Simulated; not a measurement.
Results of a calculation; reference values are marked as such.
All-electron atom: Ds in [Rn] 5f14 6d8 7s2 (a chosen configuration; the ground configuration is not known). Level of theory: Dirac Kohn-Sham, BLYP, spin-unpolarised, spherical densities, finite nucleus; open shells fill j = l - 1/2 first; Fermi nuclear charge, rms radius 6.05 fm (estimated from 0.836 A^(1/3) + 0.57 fm) (a radial shooting solver on a logarithmic mesh with Libxc functionals).

X-ray form factor f0, the Fourier transform of the density (f0(0) = 110):

sin(theta)/lambda (1/angstrom),f0 (electrons)
0.05,108.553
0.1,104.746
0.15,99.691
0.2,94.305
0.25,89.061
0.3,84.131
0.4,75.291
0.5,67.709
0.6,61.241
0.8,51.085
1,43.733
1.25,37.093
1.5,32.068
2,24.254

Timing: the calculation behind this took 0.31 s of wall time on one thread of Arm Neoverse N1. The host was shared with other jobs.
